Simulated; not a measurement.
C3H8F3NTi⁺, that is Ti(NMeEt)F3 with one electron fewer. Total charge 1; doublet. Geometry PBE0-D4/def2-SVP; atoms count from 1.

Cartesian coordinates in Å:
```
Ti -0.9941 1.4452 1.2066
N -0.1781 -0.2473 0.4383
C 0.5594 -1.1883 1.2190
C -0.3475 -0.4954 -0.9696
C 0.7803 0.1710 -1.7802
H -0.0780 -2.0848 1.3800
H 1.4501 -1.5383 0.6656
H 0.8409 -0.7788 2.1982
H -0.3530 -1.5839 -1.1468
H -1.3219 -0.0844 -1.2867
H 0.5930 -0.0407 -2.8424
H 0.7904 1.2605 -1.6390
H 1.7621 -0.2417 -1.5097
F -0.3249 2.6976 0.2576
F -0.5077 1.4583 2.8417
F -2.6710 1.2511 0.9675
```

Q: Estimate the Mulliken populations from the PBE0/def2-TZVP orbitals of the program.

A: 
| atom | charge (e) | spin (α − β) | d electrons |
| --- | --- | --- | --- |
| Ti1 | 1.54 | 0.00 | 1.94 |
| N2 | -0.17 | 0.81 | – |
| C3 | -0.31 | -0.04 | – |
| C4 | -0.14 | -0.04 | – |
| C5 | -0.37 | 0.08 | – |
| H6 | 0.22 | 0.08 | – |
| H7 | 0.20 | 0.04 | – |
| H8 | 0.20 | 0.00 | – |
| H9 | 0.19 | 0.02 | – |
| H10 | 0.18 | 0.02 | – |
| H11 | 0.19 | 0.01 | – |
| H12 | 0.17 | 0.00 | – |
| H13 | 0.15 | 0.00 | – |
| F14 | -0.35 | 0.01 | – |
| F15 | -0.35 | 0.00 | – |
| F16 | -0.35 | 0.01 | – |
Mulliken values depend strongly on the basis.

Q: Where does the spin sit?

A: Summed by element: Ti 0.00, N 0.81, C 0.00, H 0.17, F 0.02, of 1 unpaired in all. Largest on single atoms: N2 0.81, C5 0.08, H6 0.08.

Q: And the Mayer bond orders between heavy atoms (over 0.3)?

A: Ti1–N2 0.69 (2.03 Å); Ti1–F14 1.07 (1.71 Å); Ti1–F15 1.08 (1.71 Å); Ti1–F16 1.08 (1.70 Å); N2–C3 0.98 (1.43 Å); N2–C4 0.89 (1.44 Å); C4–C5 0.97 (1.54 Å).
